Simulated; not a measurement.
`[OH][InH][ZnH]` + `O[SiH2]F` → `F[SiH2][O][ZnH]` + `[OH][InH2]` at 500 K and 1 bar (cleavage of the Zn–In bond).

Computed with an electronic-structure code on PBE0-D4/def2-TZVP structures; ΔE is electronic, products minus reactants. CBS: MP2 limit from def2 TZ/QZ plus the TZ coupled-cluster correction, frozen cores. Elements past krypton have def2 core potentials. For In outer-core shells are correlated without core-valence functions, which leaves a few kJ/mol of doubt a bond. Scalar relativity is left out up to krypton. One conformer a species, not always the lowest.

```json
{"species": "`[OH][InH][ZnH]`", "CCSD(T)/CBS energy (Eh)": "-2045.17442", "H − E (kJ/mol)": "104.0", "S (J/(mol·K))": "387.2"}
{"species": "`O[SiH2]F`", "CCSD(T)/CBS energy (Eh)": "-465.96250", "H − E (kJ/mol)": "118.8", "S (J/(mol·K))": "315.1"}
{"species": "`F[SiH2][O][ZnH]`", "CCSD(T)/CBS energy (Eh)": "-2244.35972", "H − E (kJ/mol)": "120.1", "S (J/(mol·K))": "392.6"}
{"species": "`[OH][InH2]`", "CCSD(T)/CBS energy (Eh)": "-266.78179", "H − E (kJ/mol)": "92.5", "S (J/(mol·K))": "311.9"}
```

H − E and S are ideal-gas, rigid-rotor, harmonic terms from PBE0-D4/def2-TZVP, for one conformer and one mirror image of each species. 1 Eh = 2625.50 kJ/mol, R = 8.31446 J/(mol·K).

Q: By hand: ΔE, ΔH, ΔS and ΔG.

A: ΔE = (-2244.35972) + (-266.78179) − (-2045.17442) − (-465.96250) = -0.00459 Eh = -12.1 kJ/mol. Δ(H − E) = 120.1 + 92.5 − 104.0 − 118.8 = -10.2, so ΔH = -22.3 kJ/mol. ΔS = 392.6 + 311.9 − 387.2 − 315.1 = 2.2 J/(mol·K). ΔG = -22.3 − 500 × (2.2)/1000 = -23.4 kJ/mol.

Q: By hand: the equilibrium constant, and the temperature at which ΔG would vanish if ΔH and ΔS stayed fixed.

A: log₁₀ K = −ΔG/(RT ln 10) = 2.4. ΔH and −TΔS have one sign here, so there is no such temperature. One of them is within its doubt of zero, so this could turn.

The number of gas molecules stays the same, so ΔS is small and ΔH decides. A doubt of 5 kJ/mol in ΔE shifts log₁₀ K by 0.5 here. Other conformers and mirror images would add mixing entropy, several J/(mol·K) or more a flexible species. Modes under 60 cm⁻¹, often nearly free rotors, make the harmonic entropy too high. These are equilibria of isolated gas molecules and say nothing of rates. Largest T1 diagnostic: 0.017 (customary marks: 0.02 for closed shells, 0.045 for open ones).

Wall-clock times of runs on species here (5 to 7 atoms): PBE0-D4/def2-TZVP relaxation (4 runs), 7.5 to 41 s each; PBE0-D4/def2-TZVP vibrational analysis (4 runs), 24 to 86 s each. They ran on 2 to 4 threads of various AMD EPYC and Arm Neoverse processors (where recorded). Some hosts were shared with other jobs. The program was a development build.
